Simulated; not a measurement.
A set of 12 reactions (ligand exchange), with CCSD(T)/CBS values in kJ/mol:

```csv
reaction,ΔE
`NBC(N)[SiH3]` + `OPS` → `OP([SiH3])S` + `NBCN`,-7.3
`[GeH3][CH]1[CH2][GaH]1` + CH₃NH₂ → `C[NH][GeH3]` + `[CH2]1[CH2][GaH]1`,49.8
`C[SiH2][SiH2][AlH2]` + `[OH][AlH][SiH3]` → `[AlH2][SiH2][O][AlH][SiH3]` + `C[SiH3]`,-136.2
`[CH3][In]([F])[Cl]` + CH₃NH₂ → `C[NH][In]([CH3])[Cl]` + H–F,45.8
`[OH][In]([Cl])[Cl]` + H₂Se → `[Cl][In]([Cl])[SeH]` + H₂O,-93.1
`NC[SiH2]N` + `O=CO` → `N[SiH2]OC=O` + CH₃NH₂,-108.9
`F[Si@H]1S[C@@H]1[GeH3]` + `SS` → `S[S][GeH3]` + `F[SiH]1CS1`,-47.6
`[SiH3]/C=C\CCl` + `NB(O)O[SiH3]` → `NB(O[SiH3])O[SiH3]` + `C=CCCl`,-93.7
`O[SiH2]C[Si](O)(F)F` + H–F → `O[Si](F)(F)F` + `C[SiH2]O`,-118.3
`[F][SnH3]` + `O=CO` → `O=C[O][SnH3]` + H–F,1.2
`[SiH3][SiH2]SCS` + `C=C[SiH](C)O` → `C=C[SiH](C)O[SiH3]` + `[SiH3]SCS`,-102.9
`B/C=C(/C)F` + `CB(N)N` → `BNB(C)N` + `C=C(C)F`,-98.2
```

Computed with an electronic-structure code on PBE0-D4/def2-TZVP structures; ΔE is electronic, products minus reactants. CCSD(T)/CBS is the MP2 limit (def2-TZVPP, def2-QZVPP) plus CCSD(T) − MP2 in def2-TZVPP, frozen cores. This one scheme is used for every species. Double bonds are as drawn, so ΔE can hold a change between cis and trans. DFT in def2-TZVPP. B3LYP here is the variant with VWN-RPA as its local correlation; programs differ in this. Elements past krypton have def2 core potentials. For Ga, Ge, In, Se, Sn outer-core shells are correlated without core-valence functions, which leaves a few kJ/mol of doubt a bond. Scalar relativity is left out up to krypton. One conformer a species, not always the lowest. Close contacts that the SMILES don't draw, and that count in the energies: H···Al 1.82 Å in `[AlH2][SiH2][O][AlH][SiH3]`.

Question: Give the mean, mean absolute and largest difference (level minus CCSD(T)/CBS, kJ/mol) for: PBE-D4, B3LYP-D4, ωB97X-V, PBE, r2SCAN, B3LYP, HF/def2-TZVPP, MP2/def2-TZVPP, SCS-MP2/def2-TZVPP, CCSD(T)/def2-TZVPP, HF/def2-QZVPP, MP2/def2-QZVPP, SCS-MP2/def2-QZVPP, MP2/CBS(def2). (Estimate.)

Answer: Computed: 
```json
{"level": "PBE-D4", "mean": "8.6", "mean absolute": "11.3", "largest": "28.4"}
{"level": "B3LYP-D4", "mean": "3.5", "mean absolute": "5.9", "largest": "13.9"}
{"level": "ωB97X-V", "mean": "1.2", "mean absolute": "6.5", "largest": "-26.8"}
{"level": "PBE", "mean": "8.8", "mean absolute": "11.9", "largest": "26.3"}
{"level": "r2SCAN", "mean": "1.8", "mean absolute": "7.2", "largest": "17.3"}
{"level": "B3LYP", "mean": "3.9", "mean absolute": "10.0", "largest": "22.6"}
{"level": "HF/def2-TZVPP", "mean": "-4.5", "mean absolute": "19.2", "largest": "-35.9"}
{"level": "MP2/def2-TZVPP", "mean": "-3.1", "mean absolute": "4.4", "largest": "-23.2"}
{"level": "SCS-MP2/def2-TZVPP", "mean": "-2.9", "mean absolute": "5.6", "largest": "-22.5"}
{"level": "CCSD(T)/def2-TZVPP", "mean": "-0.1", "mean absolute": "2.2", "largest": "-9.8"}
{"level": "HF/def2-QZVPP", "mean": "-5.1", "mean absolute": "20.3", "largest": "-39.2"}
{"level": "MP2/def2-QZVPP", "mean": "-3.3", "mean absolute": "4.3", "largest": "-17.9"}
{"level": "SCS-MP2/def2-QZVPP", "mean": "-3.0", "mean absolute": "5.4", "largest": "-18.9"}
{"level": "MP2/CBS(def2)", "mean": "-3.0", "mean absolute": "4.1", "largest": "-13.4"}
```

The largest T1 diagnostic in the set is 0.017, for `O=C[O][SnH3]` (customary mark 0.02).

CCSD(T)/CBS is a level of theory with its own doubt, and the functionals carry their triple-zeta basis error, so these figures describe this set and don't rank the functionals.

Wall-clock times of runs on species here (2 to 16 atoms): PBE-D4/def2-TZVPP single point (43 runs), 0.2 to 11 s each on 2 to 4 threads, plus one NVIDIA H100 GPU for 4 of the runs; B3LYP-D4/def2-TZVPP single point (43 runs), 0.25 to 17 s each on 2 to 4 threads, plus one NVIDIA H100 GPU for 4 of the runs; wB97X-V/def2-TZVPP single point (43 runs), 0.4 to 23 s each on 2 to 4 threads, plus one NVIDIA H100 GPU for 4 of the runs; MP2/def2-QZVPP single point (36 runs), 3.6 to 55 s each on 2 to 4 threads, plus one NVIDIA H100 GPU for 4 of the runs; PBE0-D4/def2-TZVP relaxation (43 runs), 0.76 s to 2.2 min each on 2 to 4 threads, plus one NVIDIA H100 GPU for 4 of the runs; PBE0-D4/def2-TZVP vibrational analysis (35 runs), 0.8 s to 7.6 min each on 2 to 4 threads, plus one NVIDIA H100 GPU for one of the runs. They ran on various AMD EPYC, Arm Neoverse and Intel Xeon processors (where recorded). Some hosts and some GPUs were shared, so the times are rough. The program was a development build.
